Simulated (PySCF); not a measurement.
Numbering as in the mapped SMILES `[CH3:1][C:2]([CH3:3])([CH3:4])[GeH2:5][F:6]`; H(Xn) means a hydrogen on atom n.

Geometry: PBE0-D3(BJ)/def2-SVP; GIAO absolute shieldings from PySCF 2.14, gas phase, non-relativistic, averaged over equivalent atoms.

At WP04/pcSseg-1 (181 basis functions, 67 s wall time on 1 thread of an Intel Xeon, shared host):
| atoms | σ (ppm) |
| --- | --- |
| C2 | 141.4 |
| C1/C3/C4 | 146.1 |
| Ge5 | 1270.9 |
| F6 | 416.8 |
| H(Ge5) | 26.99 |
| H(C1)/H(C3)/H(C4) | 30.43 |

Estimate the result of repeating the calculation with PBE0/pcSseg-1.

Results:


| atoms | σ at PBE0/pcSseg-1 | change |
| --- | --- | --- |
| C2 | 159.0 | +17.6 |
| C1/C3/C4 | 158.1 | +12.0 |
| Ge5 | 1288.7 | +17.8 |
| F6 | 428.4 | +11.6 |
| H(Ge5) | 26.12 | -0.87 |
| H(C1)/H(C3)/H(C4) | 30.11 | -0.32 |

The largest change is at Ge5 (germanium bonded to C, F, 2 H). Cost: 181 basis functions, 100 s wall time on 1 thread of an Intel Xeon, shared host.

Relativistic effects, spin–orbit coupling among them, are left out; they matter for Ge and for the light atoms bonded to it.
